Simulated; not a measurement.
Q: All-electron atom: Th+ in [Rn] 6d1 7s1 7p1 (not the ground configuration). All-electron calculation, Dirac Kohn-Sham, LDA (Slater exchange, Perdew-Wang correlation), spin-unpolarised, spherical densities, point nucleus; open shells fill j = l - 1/2 first. Program: a radial shooting solver on a logarithmic mesh with Libxc functionals. Some entries of the table are withheld. Estimate them.

orbital  occ.  eigenvalue (eV)  r(max) (bohr)
1s1/2       2        -109743.3       0.008442
2s1/2       2        -20335.48        0.05019
2p1/2       2              (1)            (2)
2p3/2       4              (3)            (4)
3s1/2       2        -5101.269         0.1415
3p1/2       2              (5)         0.1312
3p3/2       4              (6)         0.1485
3d3/2       4        -3443.740         0.1144
3d5/2       6        -3282.460         0.1190
4s1/2       2        -1287.589         0.3155
4p1/2       2        -1137.654         0.3117
4p3/2       4        -934.8582         0.3457
4d3/2       4        -694.6641         0.3338
4d5/2       6        -657.1695         0.3437
4f5/2       6        -341.7802         0.2938
4f7/2       8        -332.2198         0.2982
5s1/2       2        -290.3303         0.6603
5p1/2       2        -233.1533            (7)
5p3/2       4        -186.3730            (8)
5d3/2       4        -102.8697         0.8218
5d5/2       6         -95.9995         0.8461
6s1/2       2         -54.0983          1.411
6p1/2       2         -37.4855          1.541
6p3/2       4         -29.4052          1.726
7s1/2       1         -10.7422          3.320
6d3/2       1              (9)           (10)
6d5/2       0             (11)           (12)
7p1/2       1          -7.2376          3.939
7p3/2       0          -6.1586          4.421

A: 
(1) 2p1/2 eigenvalue (eV): -19596.35
(2) 2p1/2 r(max) (bohr): 0.03602
(3) 2p3/2 eigenvalue (eV): -16165.04
(4) 2p3/2 r(max) (bohr): 0.04470
(5) 3p1/2 eigenvalue (eV): -4765.673
(6) 3p3/2 eigenvalue (eV): -3979.863
(7) 5p1/2 r(max) (bohr): 0.6813
(8) 5p3/2 r(max) (bohr): 0.7537
(9) 6d3/2 eigenvalue (eV): -10.6450
(10) 6d3/2 r(max) (bohr): 2.298
(11) 6d5/2 eigenvalue (eV): -9.9922
(12) 6d5/2 r(max) (bohr): 2.387

The calculation behind this took 0.21 s on one thread (processor not recorded).
